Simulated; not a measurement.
All-electron atom: Hg2+ in [Xe] 4f14 5d10. Method: Dirac Kohn-Sham, LDA (Slater exchange, Perdew-Wang correlation), spin-unpolarised, spherical densities, finite nucleus; Fermi nuclear charge, rms radius 5.4648 fm; computed with a radial shooting solver on a logarithmic mesh with Libxc functionals.

Normalised radial functions P(r) = r R(r) (large component), r in bohr:

r           5d5/2
0.003007   0.0001
0.003473   0.0002
0.004011   0.0003
0.004595   0.0004
0.005307   0.0006
0.006129   0.0009
0.007078   0.0014
0.008175   0.0021
0.009365   0.0030
0.01082    0.0044
0.01249    0.0065
0.01443    0.0094
0.01666    0.0135
0.01909    0.0190
0.02204    0.0269
0.02546    0.0376
0.0294     0.0519
0.03395    0.0706
0.0389     0.0928
0.04493    0.1216
0.05189    0.1554
0.05992    0.1931
0.0692     0.2320
0.07992    0.2674
0.09156    0.2918
0.1057     0.3004
0.1221     0.2826
0.141      0.2308
0.1629     0.1415
0.1866     0.0256
0.2155    -0.1186
0.2489    -0.2638
0.2874    -0.3812
0.332     -0.4415
0.3803    -0.4254
0.4392    -0.3225
0.5073    -0.1396
0.5858     0.0987
0.6766     0.3562
0.7751     0.5815
0.8952     0.7681
1.034      0.8800
1.194      0.9114
1.379      0.8710
1.592      0.7766
1.824      0.6569
2.107      0.5170
2.433      0.3802
2.81       0.2594
3.246      0.1624
3.718      0.0954
4.294      0.0487
4.959      0.0218

5d5/2: eigenvalue -28.311 eV, 2 radial nodes at r = 0.192, 0.553 bohr, <r> = 1.47 bohr, 90 % of the charge inside 2.25 bohr.

Time and hardware: the calculation behind this took 0.2 s on one thread (processor not recorded).
